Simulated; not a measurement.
Calculated with an electronic-structure code (gas phase, PBE0-D4/def2-TZVP geometries, no zero-point term in ΔE). CCSD(T)/CBS adds triple-zeta CCSD(T) − MP2 to the extrapolated MP2 energy (def2 sets, frozen cores). This one scheme is used for every species. Functionals use def2-TZVPP. B3LYP here is the variant with VWN-RPA as its local correlation; programs differ in this. HSE06 is defined as in plane-wave codes. One conformer a species, not always the lowest.

Consider the cleavage of the Si–Si bond: `NC[SiH2][SiH3]` + `O[SiH]` → `[SiH]O[SiH3]` + `NC[SiH3]`.

| level | ΔE (kJ/mol) | difference from CCSD(T)/CBS |
| --- | --- | --- |
| LDA (SPW92) | -68.5 | 24.0 |
| PBE-D4 | -66.6 | 25.9 |
| BLYP-D4 | -89.5 | 3.0 |
| r2SCAN-D4 | -84.0 | 8.5 |
| B97M-V | -88.3 | 4.2 |
| PBE0-D4 | -75.1 | 17.4 |
| B3LYP-D4 | -94.8 | -2.3 |
| r2SCANh-D4 | -85.8 | 6.7 |
| r2SCAN0-D4 | -88.4 | 4.1 |
| HSE06-D4 | -74.9 | 17.6 |
| BHLYP-D4 | -106.4 | -13.9 |
| CAM-B3LYP-D4 | -100.7 | -8.2 |
| ωB97X-V | -90.6 | 1.9 |
| ωB97M-V | -95.9 | -3.4 |
| B2PLYP | -98.7 | -6.2 |
| PBE | -67.0 | 25.5 |
| revPBE | -66.0 | 26.5 |
| BLYP | -89.4 | 3.1 |
| r2SCAN | -84.4 | 8.1 |
| PBE0 | -75.7 | 16.8 |
| B3LYP | -95.3 | -2.8 |
| r2SCANh | -86.3 | 6.2 |
| HSE06 | -75.5 | 17.0 |
| BHLYP | -107.3 | -14.8 |
| CAM-B3LYP | -101.5 | -9.0 |
| LC-ωPBE | -83.8 | 8.7 |
| RPA@PBE/def2-TZVPP | -94.0 | -1.5 |
| HF/def2-SVP | -113.6 | -21.1 |
| MP2/def2-SVP | -93.2 | -0.7 |
| CCSD/def2-SVP | -90.9 | 1.6 |
| CCSD(T)/def2-SVP | -87.8 | 4.7 |
| MP2/def2-TZVPP | -99.9 | -7.4 |
| SCS-MP2/def2-TZVPP | -105.5 | -13.0 |
| CCSD/def2-TZVPP | -97.3 | -4.8 |
| CCSD(T)/def2-TZVPP | -93.0 | -0.5 |
| HF/def2-QZVPP | -125.2 | -32.7 |
| SCS-MP2/def2-QZVPP | -105.7 | -13.2 |
| HF/CBS(def2) | -125.5 | -33.0 |
| MP2/CBS(def2) | -99.4 | -6.9 |
| CCSD/CBS(def2) | -96.8 | -4.3 |
| CCSD(T)/CBS | -92.5 | 0 |

Task: What do rigid-rotor, harmonic-oscillator terms from PBE0-D4/def2-TZVP frequencies (298.15 K, 1 bar) make of the CCSD(T)/CBS value? (Estimate.)

Result: the program gave: ΔZPE = -4.3 kJ/mol, ΔH = -97.7 kJ/mol, ΔS = 1 J/(mol·K), ΔG = -97.9 kJ/mol.

Largest T1 diagnostic among the species: 0.016.

In def2-TZVPP, CCSD(T) changes the Hartree–Fock value by +30.0 kJ/mol (the triples alone add +4.3 kJ/mol) and MP2 changes it by +23.1 kJ/mol. From r2SCAN to r2SCAN0 (25 % exact exchange), in def2-TZVPP and without D4, ΔE moves by −4.5 kJ/mol. Leaving LDA and LC-ωPBE aside and taking each functional with its dispersion term where it has one, the values spread over 39.9 kJ/mol, from BHLYP-D4 to PBE-D4.

CCSD(T)/CBS has its own doubt, a few kJ/mol and more with outer-core shells, so smaller differences from it don't rank the levels.

Wall times of runs on species here (4 to 13 atoms): CCSD(T)/def2-SVP single point (4 runs), 0.2 to 4.4 s each on 2 to 4 threads; PBE-D4/def2-TZVPP single point (4 runs), 0.4 to 2.9 s each on 2 to 4 threads; B3LYP-D4/def2-TZVPP single point (4 runs), 0.4 to 5.5 s each on 2 to 4 threads; r2SCAN-D4/def2-TZVPP single point (4 runs), 0.8 to 5.5 s each on 2 to 4 threads; CCSD(T)/def2-QZVPP single point, 8.5 s on 4 threads; PBE0-D4/def2-TZVP vibrational analysis (4 runs), 6 s to 2.8 min each on 2 to 4 threads. The processor was Arm Neoverse V2 (where recorded). Some hosts were shared, so the times are rough. The program was a development build.
